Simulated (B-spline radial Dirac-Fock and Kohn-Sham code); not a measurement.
# Elastic and transport cross sections of fermium for electrons

Calculated with a B-spline atomic structure program, using relativistic (Dirac) partial waves in the static field of the Dirac-Fock atom with Furness-McCarthy exchange, without polarisation or absorption potentials. σ_tr1 and σ_tr2 weight the cross section with 1 − P₁ and 1 − P₂ of cos θ; "backward" is the share scattered beyond 90°.

```csv
energy (eV),σ (a₀²),σ_tr1 (a₀²),σ_tr2 (a₀²),σ/σ_tr1,backward (%)
1720,9.40,1.78,1.74,5.27,7.9
1740,9.35,1.76,1.72,5.30,7.8
1830,9.14,1.68,1.64,5.44,7.7
1930,8.91,1.59,1.56,5.59,7.5
2000,8.77,1.54,1.51,5.70,7.4
2540,7.84,1.20,1.21,6.55,6.5
3000,?,?,?,?,?
3130,7.10,0.948,1.00,7.50,5.6
3150,7.08,0.941,0.994,7.53,5.6
3340,6.89,0.879,0.942,7.83,5.3
4010,6.30,0.707,0.797,8.91,4.5
4290,6.09,0.651,0.748,9.36,4.2
4310,6.08,0.648,0.745,9.39,4.2
4580,5.90,0.601,0.704,9.82,3.9
5000,5.65,0.538,0.647,10.5,3.6
```

Question: Fill in the row for 3 keV.

Answer: σ = 7.25 a₀², σ_tr1 = 0.995 a₀², σ_tr2 = 1.04 a₀², σ/σ_tr1 = 7.29, backward 5.8 %. The ratio σ/σ_tr1 is roughly the number of elastic collisions that randomise the direction.
